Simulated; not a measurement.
Relaxation of CH5Si (intended: SMILES C[SiH2]; bond Si2-H7 stretched by 0.5 A). Method: PBE/def2-TZVP, unrestricted as run.

Input:
```yaml
crystal:
  periodic: [false, false, false]
  atoms:
    - { symbol: C, position_ang: [-0.8534, -0.07, -0.0739] }
    - { symbol: Si, position_ang: [1.003, 0.2049, -0.3427] }
    - { symbol: H, position_ang: [-1.456, 0.531, -0.746] }
    - { symbol: H, position_ang: [-1.1201, -1.1112, -0.2263] }
    - { symbol: H, position_ang: [-1.138, 0.196, 0.9455] }
    - { symbol: H, position_ang: [1.4575, 1.514, 0.1084] }
    - { symbol: H, position_ang: [2.1068, -1.2645, 0.3351] }
basis:
  gaussian: { orbitals: def2-TZVP }
hamiltonian:
  xc: pbe
magnetization:
  spin_polarized: true
  initial_magnetization: 1
relax:
  f_tol: 0.004
  max_steps: 150
  escape_saddle: false
```

Output:

```
[...]
reference -8989.39550611 eV, -330.3541916185 hartree; 13, 12 occupied and 85, 86 virtual orbitals, 652 factors
relax step   2: F+E_penalty+E_count = -8989.39546668 eV  Δ(F+E_penalty+E_count) = -7.760e-1 eV  max|allowed force component| = 1.412e0 eV/Å  Δτ_max = 0.1950 Å  (30 SCF iters, accepted)
these checks for a lower state are left out or cut short: starts, cluster_reference, orbital_swaps, neighbouring_geometries, increment
integrals: 0.02 GiB planned
652 factors; their error is unknown
mean field: 0.26 GiB planned
mean field evaluation 32: about -8989.5558 eV, gradient 1.5e-3 eV
mean field -8989.55577506 eV, -330.3600813938 hartree, gradient 1.6e-5 eV, S^2 0.752635; 0 other end points of the search recorded, 0 dependent functions left out
the calculation of the forces begins
reference -8989.55581383 eV, -330.3600828186 hartree; 13, 12 occupied and 85, 86 virtual orbitals, 652 factors
relax step   3: F+E_penalty+E_count = -8989.55577506 eV  Δ(F+E_penalty+E_count) = -1.603e-1 eV  max|allowed force component| = 1.036e0 eV/Å  Δτ_max = 0.1948 Å  (29 SCF iters, accepted)
these checks for a lower state are left out or cut short: starts, cluster_reference, orbital_swaps, neighbouring_geometries, increment
integrals: 0.02 GiB planned
652 factors; their error is unknown
mean field: 0.26 GiB planned
mean field -8989.59046627 eV, -330.3613562723 hartree, gradient 8.8e-6 eV, S^2 0.752465; 0 other end points of the search recorded, 0 dependent functions left out
the calculation of the forces begins
reference -8989.59050459 eV, -330.3613576805 hartree; 13, 12 occupied and 85, 86 virtual orbitals, 652 factors
relax step   4: F+E_penalty+E_count = -8989.59046627 eV  Δ(F+E_penalty+E_count) = -3.469e-2 eV  max|allowed force component| = 7.254e-1 eV/Å  Δτ_max = 0.1080 Å  (29 SCF iters, accepted)
these checks for a lower state are left out or cut short: starts, cluster_reference, orbital_swaps, neighbouring_geometries, increment
integrals: 0.02 GiB planned
652 factors; their error is unknown
mean field: 0.26 GiB planned
mean field -8989.60513803 eV, -330.3618954494 hartree, gradient 5.8e-6 eV, S^2 0.752458; 0 other end points of the search recorded, 0 dependent functions left out
the calculation of the forces begins
reference -8989.60517646 eV, -330.3618968615 hartree; 13, 12 occupied and 85, 86 virtual orbitals, 652 factors
relax step   5: F+E_penalty+E_count = -8989.60513803 eV  Δ(F+E_penalty+E_count) = -1.467e-2 eV  max|allowed force component| = 5.463e-2 eV/Å  Δτ_max = 0.0346 Å  (30 SCF iters, accepted)
these checks for a lower state are left out or cut short: starts, cluster_reference, orbital_swaps, neighbouring_geometries, increment
integrals: 0.02 GiB planned
652 factors; their error is unknown
mean field: 0.26 GiB planned
mean field -8989.60492473 eV, -330.3618876106 hartree, gradient 5.2e-6 eV, S^2 0.752485; 0 other end points of the search recorded, 0 dependent functions left out
the calculation of the forces begins
reference -8989.60496317 eV, -330.3618890233 hartree; 13, 12 occupied and 85, 86 virtual orbitals, 652 factors
relax step   6: F+E_penalty+E_count = -8989.60492473 eV  Δ(F+E_penalty+E_count) = +2.133e-4 eV  max|allowed force component| = 4.873e-2 eV/Å  Δτ_max = 0.0131 Å  (30 SCF iters, rejected (line search))
these checks for a lower state are left out or cut short: starts, cluster_reference, orbital_swaps, neighbouring_geometries, increment
integrals: 0.02 GiB planned
652 factors; their error is unknown
mean field: 0.26 GiB planned
mean field -8989.60556488 eV, -330.3619111357 hartree, gradient 1.7e-5 eV, S^2 0.752472; 0 other end points of the search recorded, 0 dependent functions left out
the calculation of the forces begins
reference -8989.60560330 eV, -330.3619125479 hartree; 13, 12 occupied and 85, 86 virtual orbitals, 652 factors
relax step   7: F+E_penalty+E_count = -8989.60556488 eV  Δ(F+E_penalty+E_count) = -4.268e-4 eV  max|allowed force component| = 8.619e-3 eV/Å  Δτ_max = 0.0064 Å  (24 SCF iters, accepted)
these checks for a lower state are left out or cut short: starts, cluster_reference, orbital_swaps, neighbouring_geometries, increment
integrals: 0.02 GiB planned
652 factors; their error is unknown
mean field: 0.26 GiB planned
mean field evaluation 64: about -8989.6057 eV, gradient 1.7e-1 eV
mean field -8989.60579279 eV, -330.3619195114 hartree, gradient 5.0e-6 eV, S^2 0.752473; 0 other end points of the search recorded, 0 dependent functions left out
the calculation of the forces begins
reference -8989.60583122 eV, -330.3619209236 hartree; 13, 12 occupied and 85, 86 virtual orbitals, 652 factors
relax step   8: F+E_penalty+E_count = -8989.60579279 eV  Δ(F+E_penalty+E_count) = -2.279e-4 eV  max|allowed force component| = 1.294e-2 eV/Å  Δτ_max = 0.0129 Å  (30 SCF iters, accepted)
these checks for a lower state are left out or cut short: starts, cluster_reference, orbital_swaps, neighbouring_geometries, increment
integrals: 0.02 GiB planned
652 factors; their error is unknown
mean field: 0.26 GiB planned
mean field -8989.60587725 eV, -330.3619226152 hartree, gradient 4.9e-6 eV, S^2 0.752460; 0 other end points of the search recorded, 0 dependent functions left out
the calculation of the forces begins
reference -8989.60591568 eV, -330.3619240276 hartree; 13, 12 occupied and 85, 86 virtual orbitals, 652 factors
relax step   9: F+E_penalty+E_count = -8989.60587725 eV  Δ(F+E_penalty+E_count) = -8.446e-5 eV  max|allowed force component| = 2.292e-2 eV/Å  Δτ_max = 0.0179 Å  (29 SCF iters, accepted)
these checks for a lower state are left out or cut short: starts, cluster_reference, orbital_swaps, neighbouring_geometries, increment
integrals: 0.02 GiB planned
652 factors; their error is unknown
mean field: 0.26 GiB planned
mean field -8989.60601292 eV, -330.3619276008 hartree, gradient 5.0e-6 eV, S^2 0.752476; 0 other end points of the search recorded, 0 dependent functions left out
the calculation of the forces begins
reference -8989.60605136 eV, -330.3619290136 hartree; 13, 12 occupied and 85, 86 virtual orbitals, 652 factors
relax step  10: F+E_penalty+E_count = -8989.60601292 eV  Δ(F+E_penalty+E_count) = -1.357e-4 eV  max|allowed force component| = 9.641e-3 eV/Å  Δτ_max = 0.0093 Å  (30 SCF iters, accepted)
these checks for a lower state are left out or cut short: starts, cluster_reference, orbital_swaps, neighbouring_geometries, increment
integrals: 0.02 GiB planned
652 factors; their error is unknown
mean field: 0.26 GiB planned
mean field -8989.60602969 eV, -330.3619282172 hartree, gradient 1.2e-5 eV, S^2 0.752472; 0 other end points of the search recorded, 0 dependent functions left out
the calculation of the forces begins
reference -8989.60606813 eV, -330.3619296299 hartree; 13, 12 occupied and 85, 86 virtual orbitals, 652 factors
relax step  11: F+E_penalty+E_count = -8989.60602969 eV  Δ(F+E_penalty+E_count) = -1.677e-5 eV  max|allowed force component| = 5.268e-3 eV/Å  Δτ_max = 0.0063 Å  (23 SCF iters, accepted)
these checks for a lower state are left out or cut short: starts, cluster_reference, orbital_swaps, neighbouring_geometries, increment
integrals: 0.02 GiB planned
652 factors; their error is unknown
mean field: 0.26 GiB planned
mean field -8989.60603039 eV, -330.3619282429 hartree, gradient 5.5e-5 eV, S^2 0.752472; 0 other end points of the search recorded, 0 dependent functions left out
the calculation of the forces begins
reference -8989.60606883 eV, -330.3619296557 hartree; 13, 12 occupied and 85, 86 virtual orbitals, 652 factors
relax step  12: F+E_penalty+E_count = -8989.60603039 eV  Δ(F+E_penalty+E_count) = -7.009e-7 eV  max|allowed force component| = 2.701e-3 eV/Å  Δτ_max = 0.0003 Å  (20 SCF iters, accepted)
integrals: 0.02 GiB planned
652 factors; their error is unknown
mean field: 0.26 GiB planned
mean field evaluation 96: about -8965.6462 eV, gradient 6.1e1 eV
mean field -8989.60603039 eV, -330.3619282429 hartree, gradient 5.5e-5 eV, S^2 0.752472; 1 other end points of the search recorded, 0 dependent functions left out
the calculation of the forces begins
reference -8989.60606883 eV, -330.3619296557 hartree; 13, 12 occupied and 85, 86 virtual orbitals, 652 factors
Total energy: -8989.60606883 eV, -330.3619296557 hartree
Atom 0 at    -0.812576    -0.115925    -0.064627 Å, force    -0.002701    -0.000950     0.000990 eV/Å
Atom 1 at     1.043322     0.068956    -0.349901 Å, force     0.000772    -0.000041    -0.000090 eV/Å
Atom 2 at    -1.375186     0.613797    -0.663129 Å, force     0.000736    -0.000681     0.000199 eV/Å
Atom 3 at    -1.152420    -1.123425    -0.341608 Å, force     0.000286     0.001286    -0.000093 eV/Å
Atom 4 at    -1.058707     0.048852     0.996489 Å, force     0.000712     0.000086    -0.001038 eV/Å
Atom 5 at     1.524806     1.448725    -0.009607 Å, force     0.000090     0.000269     0.000068 eV/Å
Atom 6 at     1.830561    -0.940780     0.432482 Å, force     0.000105     0.000031    -0.000036 eV/Å
Dipole moment:    -0.195662    -0.019267     0.031255 e Å
```

Vibrations at the relaxed geometry, end of the output:

```
the calculation of the forces begins
reference -8989.60605585 eV, -330.3619291787 hartree; 13, 12 occupied and 85, 86 virtual orbitals, 652 factors
Total energy: -8989.60607083 eV, -330.3619297292 hartree
Atom 0 at    -0.812576    -0.115925    -0.064627 Å, force    -0.002681    -0.000898     0.000978 eV/Å
Atom 1 at     1.043322     0.068956    -0.349901 Å, force     0.000756    -0.000076    -0.000072 eV/Å
Atom 2 at    -1.375186     0.613797    -0.663129 Å, force     0.000739    -0.000682     0.000187 eV/Å
Atom 3 at    -1.152420    -1.123425    -0.341608 Å, force     0.000283     0.001287    -0.000086 eV/Å
Atom 4 at    -1.058707     0.048853     0.996489 Å, force     0.000707     0.000063    -0.001028 eV/Å
Atom 5 at     1.524806     1.448725    -0.009607 Å, force     0.000072     0.000266     0.000064 eV/Å
Atom 6 at     1.830561    -0.940780     0.432482 Å, force     0.000124     0.000041    -0.000042 eV/Å
Dipole moment:    -0.195662    -0.019267     0.031255 e Å
Vibrations: 174.66 505.88 536.60 675.77 805.43 855.50 897.61 1223.58 1399.30 1404.29 2120.76 2148.16 2966.47 3043.21 3064.99 cm⁻¹, zero-point energy 1.352803 eV
```

Outcome: the intended bonds are there; minimum. <S²> = 0.75. Bonds are judged by distance (1.2 times the sum of covalent radii, 1.32 for bridging hydrogen, 1.5 where pieces are held stiffly; atoms across a flat four-ring of two O, N, S or halogen bridges, and doubly bridged s-block atoms, are not joined).
